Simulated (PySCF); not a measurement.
PySCF job for B(F)(Br)(vinyl) (C2H3BBrF), SMILES FB(C=C)Br, PBE0/def2-TZVP. The structure is a stationary point at PBE0-D3(BJ)/def2-SVP. The structure was generated by enumeration, and PubChem lists no compound with its InChIKey, so it may never have been made. One conformer was computed; it need not be the lowest.

```python
import numpy as np
from pyscf import gto, scf, dft, lo
from pyscf.data import radii
from pyscf.prop.polarizability import rks as pol

mol = gto.M(
    atom='''
    B     0.70257088    0.53504909    0.00000000
    F     2.01573596    0.40521376   -0.00000000
    Br   -0.32646749   -1.09006380   -0.00000000
    C     0.05426587    1.93716955   -0.00000000
    C    -1.26872171    2.15395640    0.00000000
    H     0.73045008    2.80137345    0.00000000
    H    -1.69389754    3.16280587    0.00000000
    H    -1.97793350    1.31912857   -0.00000000
    ''',
    basis='def2-TZVP',
    charge=0,
    spin=0,
    symmetry=True,
    max_memory=1600,
    verbose=4,
)
mf = dft.RKS(mol, xc='pbe0').density_fit(auxbasis='def2-universal-jkfit')
mf.grids.level = 3
mf.conv_tol = 1e-10
mf.max_cycle = 100
mf.kernel()
mf.analyze()

# [left out here: the lines that compute and print the populations, bond orders and multipoles]
```

It prints:

```
PySCF version 2.14.0

[INPUT] verbose = 4
[INPUT] num. atoms = 8
[INPUT] num. electrons = 64
[INPUT] charge = 0
[INPUT] spin (= nelec alpha-beta = 2S) = 0
[INPUT] symmetry True subgroup None
[INPUT] Mole.unit = angstrom
[INPUT] Symbol           X                Y                Z      unit          X                Y                Z       unit  Magmom
[INPUT]  1 B      0.702570880000   0.535049090000   0.000000000000 AA    1.327666546295   1.011096243298   0.000000000000 Bohr   0.0
[INPUT]  2 F      2.015735960000   0.405213760000   0.000000000000 AA    3.809188903837   0.765743028305   0.000000000000 Bohr   0.0
[INPUT]  3 Br    -0.326467490000  -1.090063800000   0.000000000000 AA   -0.616934144674  -2.059922040303   0.000000000000 Bohr   0.0
[INPUT]  4 C      0.054265870000   1.937169550000   0.000000000000 AA    0.102547632211   3.660719906347   0.000000000000 Bohr   0.0
[INPUT]  5 C     -1.268721710000   2.153956400000   0.000000000000 AA   -2.397536560190   4.070387680254   0.000000000000 Bohr   0.0
[INPUT]  6 H      0.730450080000   2.801373450000   0.000000000000 AA    1.380350598867   5.293828593128   0.000000000000 Bohr   0.0
[INPUT]  7 H     -1.693897540000   3.162805870000   0.000000000000 AA   -3.201002433674   5.976836879467   0.000000000000 Bohr   0.0
[INPUT]  8 H     -1.977933500000   1.319128570000   0.000000000000 AA   -3.737752607602   2.492791720389   0.000000000000 Bohr   0.0

nuclear repulsion = 281.106071029953
point group symmetry = Cs
symmetry origin: [-3.24796667e-09 -3.54323650e-09  0.00000000e+00]
symmetry axis x: [ 1.00000000e+00 -5.02941151e-09  0.00000000e+00]
symmetry axis y: [5.02941151e-09 1.00000000e+00 0.00000000e+00]
symmetry axis z: [0. 0. 1.]
num. orbitals of irrep A' = 131
num. orbitals of irrep A" = 59
number of shells = 72
number of NR pGTOs = 311
number of NR cGTOs = 190
basis = def2-TZVP
ecp = {}


[settings echo left out]
init E= -2775.8809269584
HOMO (A") = -0.32740522026829  LUMO (A") = -0.125201617475479  gap/eV = 5.50224
cycle= 1 E= -2776.4540375388  delta_E= -0.573  |g|= 0.554  |ddm|= 2.29
HOMO (A") = -0.280846776866952  LUMO (A") = -0.0577109386263714  gap/eV = 6.07184
cycle= 2 E= -2776.41650923943  delta_E= 0.0375  |g|= 0.75  |ddm|= 0.669
HOMO (A") = -0.301364907745295  LUMO (A") = -0.0692409738057034  gap/eV = 6.31641
cycle= 3 E= -2776.50079833756  delta_E= -0.0843  |g|= 0.0996  |ddm|= 0.407
HOMO (A") = -0.310923411278965  LUMO (A") = -0.0736959095710112  gap/eV = 6.45529
cycle= 4 E= -2776.50223929013  delta_E= -0.00144  |g|= 0.0248  |ddm|= 0.0664
HOMO (A") = -0.3084616167643  LUMO (A") = -0.0719648596647389  gap/eV = 6.43540
cycle= 5 E= -2776.50237730647  delta_E= -0.000138  |g|= 0.00642  |ddm|= 0.0206
HOMO (A") = -0.308800328249912  LUMO (A") = -0.0721429870110359  gap/eV = 6.43977
cycle= 6 E= -2776.50238683211  delta_E= -9.53e-06  |g|= 0.00118  |ddm|= 0.00522
HOMO (A") = -0.308797728209175  LUMO (A") = -0.0721511337020306  gap/eV = 6.43948
cycle= 7 E= -2776.50238708954  delta_E= -2.57e-07  |g|= 0.000637  |ddm|= 0.00112
HOMO (A") = -0.308790475379054  LUMO (A") = -0.072137016487309  gap/eV = 6.43967
cycle= 8 E= -2776.50238719891  delta_E= -1.09e-07  |g|= 7.54e-05  |ddm|= 0.000423
HOMO (A") = -0.308787790240013  LUMO (A") = -0.07213568966203  gap/eV = 6.43963
cycle= 9 E= -2776.50238720029  delta_E= -1.38e-09  |g|= 1.74e-05  |ddm|= 7.01e-05
HOMO (A") = -0.30878988887209  LUMO (A") = -0.0721379580620596  gap/eV = 6.43963
cycle= 10 E= -2776.50238720036  delta_E= -6.87e-11  |g|= 5.02e-06  |ddm|= 1.67e-05
HOMO (A") = -0.308789102806474  LUMO (A") = -0.0721365865213333  gap/eV = 6.43964
Extra cycle  E= -2776.50238720036  delta_E= -9.09e-13  |g|= 5.76e-06  |ddm|= 8.66e-06
converged SCF energy = -2776.50238720036
**** SCF Summaries ****
Total Energy =                       -2776.502387200357589
Nuclear Repulsion Energy =             281.106071029952659
One-electron Energy =                -4419.000109570161840
Two-electron Energy =                 1361.391651339851478
Two-electron Coulomb Energy =         1478.720100251559188
DFT Exchange-Correlation Energy =     -117.328448911707639
HOMO-LUMO gap [eV] =                     6.439642973239288
Wave-function symmetry = A'
occupancy for each irrep:     A'   A"
                              25    7
**** MO energy ****
MO #1 (A' #1), energy= -483.260112311575 occ= 2
MO #2 (A' #2), energy= -62.6605291912629 occ= 2
MO #3 (A' #3), energy= -56.4330522200533 occ= 2
MO #4 (A" #1), energy= -56.4314622525987 occ= 2
MO #5 (A' #4), energy= -56.4309014934096 occ= 2
MO #6 (A' #5), energy= -24.7924767429811 occ= 2
MO #7 (A' #6), energy= -10.2592169121232 occ= 2
MO #8 (A' #7), energy= -10.2357752774598 occ= 2
MO #9 (A' #8), energy= -8.77981485371853 occ= 2
MO #10 (A' #9), energy= -6.88067906063183 occ= 2
MO #11 (A' #10), energy= -6.58753225269351 occ= 2
MO #12 (A" #2), energy= -6.5822462880632 occ= 2
MO #13 (A' #11), energy= -6.58051402521001 occ= 2
MO #14 (A' #12), energy= -2.67409182373212 occ= 2
[...]
pop of  0 B 3pz           0.00217
pop of  0 B 4px           0.00202
pop of  0 B 4py           0.00083
pop of  0 B 4pz           0.00020
pop of  0 B 3dxy          0.00475
pop of  0 B 3dyz          0.00211
pop of  0 B 3dz^2         0.00155
pop of  0 B 3dxz          0.00445
pop of  0 B 3dx2-y2       0.00226
pop of  0 B 4dxy          0.00113
pop of  0 B 4dyz          0.00002
pop of  0 B 4dz^2         0.00009
pop of  0 B 4dxz          0.00054
pop of  0 B 4dx2-y2       0.00103
pop of  0 B 4f-3          0.00051
pop of  0 B 4f-2          0.00006
pop of  0 B 4f-1          0.00076
pop of  0 B 4f+0          0.00064
pop of  0 B 4f+1          0.00058
pop of  0 B 4f+2          0.00013
pop of  0 B 4f+3          0.00109
pop of  1 F 1s            1.99997
pop of  1 F 2s            1.76919
pop of  1 F 3s            0.00262
pop of  1 F 4s            0.00077
pop of  1 F 5s            0.00002
pop of  1 F 2px           1.73144
pop of  1 F 2py           1.92209
pop of  1 F 2pz           1.82848
pop of  1 F 3px           0.00026
pop of  1 F 3py           0.00447
pop of  1 F 3pz           0.00102
pop of  1 F 4px           0.00052
pop of  1 F 4py           0.00027
pop of  1 F 4pz           0.00033
pop of  1 F 3dxy          0.00145
pop of  1 F 3dyz          0.00004
pop of  1 F 3dz^2         0.00128
pop of  1 F 3dxz          0.00170
pop of  1 F 3dx2-y2       0.00393
pop of  1 F 4dxy          0.00014
pop of  1 F 4dyz          0.00001
pop of  1 F 4dz^2         0.00021
pop of  1 F 4dxz          0.00017
pop of  1 F 4dx2-y2       0.00061
pop of  1 F 4f-3          0.00007
pop of  1 F 4f-2          0.00000
pop of  1 F 4f-1          0.00000
pop of  1 F 4f+0          0.00002
pop of  1 F 4f+1          0.00010
pop of  1 F 4f+2          0.00005
pop of  1 F 4f+3          0.00019
pop of  2 Br 1s           1.99997
pop of  2 Br 2s           1.99930
pop of  2 Br 3s           1.99831
pop of  2 Br 4s           1.87827
pop of  2 Br 5s           0.00321
pop of  2 Br 6s           0.00183
pop of  2 Br 2px          1.99998
pop of  2 Br 2py          1.99998
pop of  2 Br 2pz          1.99998
pop of  2 Br 3px          1.99979
pop of  2 Br 3py          1.99975
pop of  2 Br 3pz          1.99979
pop of  2 Br 4px          1.79112
pop of  2 Br 4py          1.55356
pop of  2 Br 4pz          1.84883
pop of  2 Br 5px          0.00340
pop of  2 Br 5py          0.00312
pop of  2 Br 5pz          0.00066
pop of  2 Br 6px          0.00024
pop of  2 Br 6py          0.00028
pop of  2 Br 6pz          0.00024
pop of  2 Br 3dxy         1.99992
pop of  2 Br 3dyz         1.99994
pop of  2 Br 3dz^2        1.99994
pop of  2 Br 3dxz         1.99995
pop of  2 Br 3dx2-y2      1.99993
pop of  2 Br 4dxy         0.00501
pop of  2 Br 4dyz         0.00186
pop of  2 Br 4dz^2        0.00188
pop of  2 Br 4dxz         0.00057
pop of  2 Br 4dx2-y2      0.00222
pop of  2 Br 5dxy         0.00014
pop of  2 Br 5dyz         0.00011
pop of  2 Br 5dz^2        0.00006
pop of  2 Br 5dxz         0.00006
pop of  2 Br 5dx2-y2      0.00055
pop of  2 Br 6dxy         0.00002
pop of  2 Br 6dyz         0.00001
pop of  2 Br 6dz^2        0.00002
pop of  2 Br 6dxz         0.00001
pop of  2 Br 6dx2-y2      0.00003
pop of  2 Br 4f-3         0.00025
pop of  2 Br 4f-2         0.00018
pop of  2 Br 4f-1         0.00022
pop of  2 Br 4f+0         0.00010
pop of  2 Br 4f+1         0.00009
pop of  2 Br 4f+2         0.00007
pop of  2 Br 4f+3         0.00068
pop of  3 C 1s            1.99991
pop of  3 C 2s            1.00706
pop of  3 C 3s            0.00359
pop of  3 C 4s            0.00077
pop of  3 C 5s            0.00008
pop of  3 C 2px           1.08131
pop of  3 C 2py           1.14149
pop of  3 C 2pz           0.98660
pop of  3 C 3px           0.00508
pop of  3 C 3py           0.00316
pop of  3 C 3pz           0.00175
pop of  3 C 4px           0.00100
pop of  3 C 4py           0.00047
pop of  3 C 4pz           0.00005
pop of  3 C 3dxy          0.00081
pop of  3 C 3dyz          0.00007
pop of  3 C 3dz^2         0.00227
pop of  3 C 3dxz          0.00064
pop of  3 C 3dx2-y2       0.00169
pop of  3 C 4dxy          0.00059
pop of  3 C 4dyz          0.00005
pop of  3 C 4dz^2         0.00014
pop of  3 C 4dxz          0.00008
pop of  3 C 4dx2-y2       0.00034
pop of  3 C 4f-3          0.00029
pop of  3 C 4f-2          0.00002
pop of  3 C 4f-1          0.00037
pop of  3 C 4f+0          0.00026
pop of  3 C 4f+1          0.00047
pop of  3 C 4f+2          0.00002
pop of  3 C 4f+3          0.00111
pop of  4 C 1s            1.99991
pop of  4 C 2s            1.03945
pop of  4 C 3s            0.00369
pop of  4 C 4s            0.00073
pop of  4 C 5s            0.00007
pop of  4 C 2px           1.08984
pop of  4 C 2py           1.12781
pop of  4 C 2pz           0.88232
pop of  4 C 3px           0.00556
pop of  4 C 3py           0.00384
pop of  4 C 3pz           0.00163
pop of  4 C 4px           0.00085
pop of  4 C 4py           0.00045
pop of  4 C 4pz           0.00024
pop of  4 C 3dxy          0.00120
pop of  4 C 3dyz          0.00006
pop of  4 C 3dz^2         0.00217
pop of  4 C 3dxz          0.00074
pop of  4 C 3dx2-y2       0.00219
pop of  4 C 4dxy          0.00050
pop of  4 C 4dyz          0.00001
pop of  4 C 4dz^2         0.00005
pop of  4 C 4dxz          0.00005
pop of  4 C 4dx2-y2       0.00015
pop of  4 C 4f-3          0.00029
pop of  4 C 4f-2          0.00000
pop of  4 C 4f-1          0.00041
pop of  4 C 4f+0          0.00016
pop of  4 C 4f+1          0.00042
pop of  4 C 4f+2          0.00000
pop of  4 C 4f+3          0.00091
pop of  5 H 1s            0.85825
pop of  5 H 2s            0.00541
pop of  5 H 3s            0.00246
pop of  5 H 2px           0.00033
pop of  5 H 2py           0.00050
pop of  5 H 2pz           0.00015
pop of  6 H 1s            0.85880
pop of  6 H 2s            0.00566
pop of  6 H 3s            0.00261
pop of  6 H 2px           0.00017
pop of  6 H 2py           0.00075
pop of  6 H 2pz           0.00014
pop of  7 H 1s            0.85743
pop of  7 H 2s            0.00537
pop of  7 H 3s            0.00265
pop of  7 H 2px           0.00043
pop of  7 H 2py           0.00059
pop of  7 H 2pz           0.00015
 [note: PySCF takes these on meta-Lowdin orbitals]
 ** Mulliken atomic charges  **
charge of    0B =      0.37593
charge of    1F =     -0.27139
charge of    2Br =     -0.09546
charge of    3C =     -0.24154
charge of    4C =     -0.16571
charge of    5H =      0.13290
charge of    6H =      0.13187
charge of    7H =      0.13339
Dipole moment(X, Y, Z, Debye): -1.14419,  1.79141,  0.00000
Mulliken charges [ 0.3263 -0.207  -0.1155 -0.2431 -0.1789  0.1279  0.141   0.1494] spin [0. 0. 0. 0. 0. 0. 0. 0.]
lowdin charges [-1.0226  0.352   0.5125 -0.1519 -0.1171  0.1645  0.1287  0.1338] spin [0. 0. 0. 0. 0. 0. 0. 0.]
meta_lowdin charges [ 0.3759 -0.2714 -0.0955 -0.2415 -0.1657  0.1329  0.1319  0.1334] spin [0. 0. 0. 0. 0. 0. 0. 0.]
IAO charges [ 0.409  -0.298  -0.0598 -0.3182 -0.2209  0.1643  0.162   0.1616] spin [0. 0. 0. 0. 0. 0. 0. 0.]
bond order B1-F2: Mayer 1.230, Wiberg (Lowdin) 2.101
bond order B1-Br3: Mayer 1.264, Wiberg (Lowdin) 2.013
bond order B1-C4: Mayer 1.092, Wiberg (Lowdin) 1.273
bond order Br3-C4: Mayer -0.017, Wiberg (Lowdin) 0.121
bond order B1-C5: Mayer 0.098, Wiberg (Lowdin) 0.368
bond order C4-C5: Mayer 1.849, Wiberg (Lowdin) 2.081
bond order B1-H6: Mayer 0.010, Wiberg (Lowdin) 0.114
bond order C4-H6: Mayer 0.933, Wiberg (Lowdin) 0.794
bond order C5-H6: Mayer 0.001, Wiberg (Lowdin) 0.109
bond order C4-H7: Mayer 0.008, Wiberg (Lowdin) 0.113
bond order C5-H7: Mayer 0.947, Wiberg (Lowdin) 0.891
bond order C4-H8: Mayer 0.004, Wiberg (Lowdin) 0.110
bond order C5-H8: Mayer 0.942, Wiberg (Lowdin) 0.878
dipole / D [-1.1442  1.7914  0.    ] traceless quadrupole (Buckingham) / D A [[-2.0547 -1.4156  0.    ]
 [-1.4156  4.746   0.    ]
 [ 0.      0.     -2.6913]]
ESP charges [ 0.3216 -0.1929 -0.1222 -0.1386 -0.3683  0.1362  0.195   0.1692]
Isotropic polarizability 56.2808576494
Polarizability anisotropy 27.2500757465
 [note: both in bohr^3; PySCF takes this anisotropy from the diagonal elements only, leaving out xy = -2.88, so the full anisotropy is slightly larger]
```

Self-consistency was reached.

Cost: around 50 core-seconds (rough).
